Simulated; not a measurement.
Neutral tennessine, 117 electrons, occupied as [Rn] 5f14 6d10 7s2 7p5 (a chosen configuration; the ground configuration is not known).

Calculated with a radial shooting solver on a logarithmic mesh with Libxc functionals: non-relativistic Kohn-Sham, PBE, spin-polarised, spherical densities, point nucleus; open shells are filled with parallel spins first (spin-orbit coupling, left out, can overturn this in heavy ions); relativity is left out, which matters for an element this heavy.

Energy parts (eV):
| part | energy |
|---|---|
| total | -1235557.86 |
| kinetic | 1235366.61 |
| electron-nucleus | -2924109.02 |
| Hartree | 470675.10 |
| exchange-correlation | -17490.55 |

Orbitals (lengths in bohr, moments of r in powers of bohr; r(90%) holds 90 % of the orbital's charge):
1s up: occ. 1; eigenvalue (eV) -165489.1; <r^2> 0.0002223; <r> 0.01290; <1/r> 116.4; r(90%) 0.0229
1s down: occ. 1; eigenvalue (eV) -165489.0; <r^2> 0.0002223; <r> 0.01290; <1/r> 116.4; r(90%) 0.0229
2s up: occ. 1; eigenvalue (eV) -30161.26; <r^2> 0.003355; <r> 0.05355; <1/r> 27.88; r(90%) 0.0819
2s down: occ. 1; eigenvalue (eV) -30161.26; <r^2> 0.003355; <r> 0.05355; <1/r> 27.88; r(90%) 0.0819
2p up: occ. 3; eigenvalue (eV) -29406.45; <r^2> 0.002449; <r> 0.04503; <1/r> 27.94; r(90%) 0.0725
2p down: occ. 3; eigenvalue (eV) -29406.44; <r^2> 0.002449; <r> 0.04503; <1/r> 27.94; r(90%) 0.0725
3s up: occ. 1; eigenvalue (eV) -8267.525; <r^2> 0.01951; <r> 0.1310; <1/r> 11.21; r(90%) 0.190
3s down: occ. 1; eigenvalue (eV) -8267.520; <r^2> 0.01951; <r> 0.1310; <1/r> 11.21; r(90%) 0.190
3p up: occ. 3; eigenvalue (eV) -7878.497; <r^2> 0.01760; <r> 0.1235; <1/r> 11.19; r(90%) 0.183
3p down: occ. 3; eigenvalue (eV) -7878.491; <r^2> 0.01760; <r> 0.1235; <1/r> 11.19; r(90%) 0.183
3d up: occ. 5; eigenvalue (eV) -7150.885; <r^2> 0.01304; <r> 0.1060; <1/r> 11.17; r(90%) 0.163
3d down: occ. 5; eigenvalue (eV) -7150.879; <r^2> 0.01304; <r> 0.1060; <1/r> 11.17; r(90%) 0.163
4s up: occ. 1; eigenvalue (eV) -2409.542; <r^2> 0.08090; <r> 0.2684; <1/r> 5.321; r(90%) 0.380
4s down: occ. 1; eigenvalue (eV) -2409.534; <r^2> 0.08090; <r> 0.2684; <1/r> 5.321; r(90%) 0.380
4p up: occ. 3; eigenvalue (eV) -2215.239; <r^2> 0.07938; <r> 0.2650; <1/r> 5.259; r(90%) 0.379
4p down: occ. 3; eigenvalue (eV) -2215.231; <r^2> 0.07938; <r> 0.2650; <1/r> 5.259; r(90%) 0.379
4d up: occ. 5; eigenvalue (eV) -1849.353; <r^2> 0.07469; <r> 0.2555; <1/r> 5.141; r(90%) 0.374
4d down: occ. 5; eigenvalue (eV) -1849.344; <r^2> 0.07469; <r> 0.2555; <1/r> 5.141; r(90%) 0.374
4f up: occ. 7; eigenvalue (eV) -1332.535; <r^2> 0.06250; <r> 0.2336; <1/r> 4.975; r(90%) 0.352
4f down: occ. 7; eigenvalue (eV) -1332.527; <r^2> 0.06250; <r> 0.2336; <1/r> 4.975; r(90%) 0.352
5s up: occ. 1; eigenvalue (eV) -631.4979; <r^2> 0.2986; <r> 0.5176; <1/r> 2.667; r(90%) 0.724
5s down: occ. 1; eigenvalue (eV) -631.4826; <r^2> 0.2986; <r> 0.5176; <1/r> 2.667; r(90%) 0.724
5p up: occ. 3; eigenvalue (eV) -544.1203; <r^2> 0.3113; <r> 0.5274; <1/r> 2.589; r(90%) 0.743
5p down: occ. 3; eigenvalue (eV) -544.1041; <r^2> 0.3113; <r> 0.5274; <1/r> 2.589; r(90%) 0.742
5d up: occ. 5; eigenvalue (eV) -384.0605; <r^2> 0.3412; <r> 0.5498; <1/r> 2.426; r(90%) 0.787
5d down: occ. 5; eigenvalue (eV) -384.0424; <r^2> 0.3412; <r> 0.5498; <1/r> 2.426; r(90%) 0.786
5f up: occ. 7; eigenvalue (eV) -174.9240; <r^2> 0.4170; <r> 0.6024; <1/r> 2.133; r(90%) 0.892
5f down: occ. 7; eigenvalue (eV) -174.9010; <r^2> 0.4170; <r> 0.6024; <1/r> 2.133; r(90%) 0.892
6s up: occ. 1; eigenvalue (eV) -123.1736; <r^2> 1.201; <r> 1.040; <1/r> 1.265; r(90%) 1.45
6s down: occ. 1; eigenvalue (eV) -123.1308; <r^2> 1.200; <r> 1.040; <1/r> 1.265; r(90%) 1.45
6p up: occ. 3; eigenvalue (eV) -91.6349; <r^2> 1.365; <r> 1.107; <1/r> 1.180; r(90%) 1.56
6p down: occ. 3; eigenvalue (eV) -91.5905; <r^2> 1.364; <r> 1.107; <1/r> 1.181; r(90%) 1.56
6d up: occ. 5; eigenvalue (eV) -39.4688; <r^2> 1.943; <r> 1.312; <1/r> 0.9844; r(90%) 1.90
6d down: occ. 5; eigenvalue (eV) -39.3879; <r^2> 1.936; <r> 1.310; <1/r> 0.9856; r(90%) 1.89
7s up: occ. 1; eigenvalue (eV) -13.5484; <r^2> 6.818; <r> 2.469; <1/r> 0.5081; r(90%) 3.54
7s down: occ. 1; eigenvalue (eV) -13.0539; <r^2> 6.812; <r> 2.466; <1/r> 0.5096; r(90%) 3.54
7p up: occ. 3; eigenvalue (eV) -6.6298; <r^2> 9.855; <r> 2.949; <1/r> 0.4231; r(90%) 4.32
7p down: occ. 2; eigenvalue (eV) -6.1224; <r^2> 10.02; <r> 2.969; <1/r> 0.4215; r(90%) 4.37

The highest occupied level is 7p down at -6.122 eV. Summed over all electrons, <r^2> = 107.5 bohr^2, which gives a Langevin (diamagnetic) susceptibility term of -85.1 x 10^-6 cm^3/mol.

The calculation behind this took 0.39 s of wall time on one thread (processor not recorded).
